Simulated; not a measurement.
The cluster B₇N₆⁺. The state is a singlet with charge 1. Geometry PBE-D4/def2-SVP, basis def2-TZVP.

Cartesian coordinates in Å:
```
B 2.202 -1.465 -0.805
B -1.486 0.840 -0.942
B -2.402 1.864 3.712
B -0.869 0.286 -2.346
B 1.074 -0.988 -2.735
B -0.990 0.813 1.683
B 1.223 -0.602 1.270
N -1.465 0.968 0.322
N -1.654 1.325 2.841
N 2.099 -1.564 -2.135
N 0.212 0.091 1.763
N -0.043 -0.330 -3.128
N 2.100 -1.237 0.500
```

```tsv
run	HOMO (eV)	LUMO (eV)
A	-11.17	-11.00
B	-11.45	-10.93
C	-11.01	-10.88
D	-11.74	-10.72
```

Another isomer (singlet) lies 5.97 eV lower at PBE0-D4/def2-TZVP; other spin states weren't run for this one.

The runs used PBE, PBE0, r2SCAN, r2SCANh. Estimate which is which.

A r2SCAN (0 % exact exchange); B r2SCANh (10 % exact exchange); C PBE (0 % exact exchange); D PBE0 (25 % exact exchange). Exact exchange lowers occupied and raises empty levels; among semilocal functionals meta-GGAs tend to open the gap a little, and such runs are hard to tell apart. The gap grows from 0.13 eV (PBE) to 1.02 eV (PBE0). The restricted singlet is unstable towards broken spin symmetry in Hartree–Fock (as tested in another run); at r2SCAN-D4/def2-TZVP, r2SCANh-D4/def2-TZVP, PBE-D4/def2-TZVP, PBE0-D4/def2-TZVP this wasn't settled.

Wall times with 13 atoms in the input: PBE-D4/def2-TZVP single point, 14 s; r2SCAN-D4/def2-TZVP single point, 20 s; PBE0-D4/def2-TZVP single point, 26 s; r2SCANh-D4/def2-TZVP single point, 26 s. They ran on 6 threads of Intel Xeon at 2.5 GHz. Each time covers all that its run computed. The hosts were shared, so the times are rough. The program was a development build.
